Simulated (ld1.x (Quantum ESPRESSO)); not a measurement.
**Building the PAW potential for Cl (PW91, scalar-relativistic).**

- Element: chlorine
- Generator: ld1.x (Quantum ESPRESSO) 7.5
- Type: PAW
- Functional: PW91
- Relativity: scalar-relativistic
- Frozen core: [Ne]
- Valence charge: 7
- Reference configuration: 3s2 3p3 (charge +2)
- Partial waves: 3s (bound): rcut 1.00, rcutus 1.10 bohr; 3s channel at -0.5 Ry: rcut 1.00, rcutus 1.10 bohr; 3p (bound): rcut 1.05, rcutus 1.20 bohr; 3p channel at 3 Ry: rcut 1.05, rcutus 1.20 bohr; 3d channel at 0.05 Ry: rc 1.10 bohr
- Local potential: the d channel
- Core correction: Bessel-smoothed model core inside 0.70 bohr
- Augmentation charge: BG, radius 0.95 bohr

All-electron outer shells of the reference configuration (PW91, scalar-relativistic, ld1.x):

```tsv
shell	level (eV)	outermost node (bohr)	outermost maximum (bohr)
3s	-44.98	0.55	1.24
3p	-31.76	0.53	1.36
```

Does the generator finish with these settings?

No. ld1.x (Quantum ESPRESSO) 7.5 stopped with "new_paw_hamiltonian: negative rho": the spherical valence density built from the smooth waves and the augmentation charge turned negative at some radius.

Run time: the run behind this lasted 0.22 s of wall time on one thread (processor not recorded).
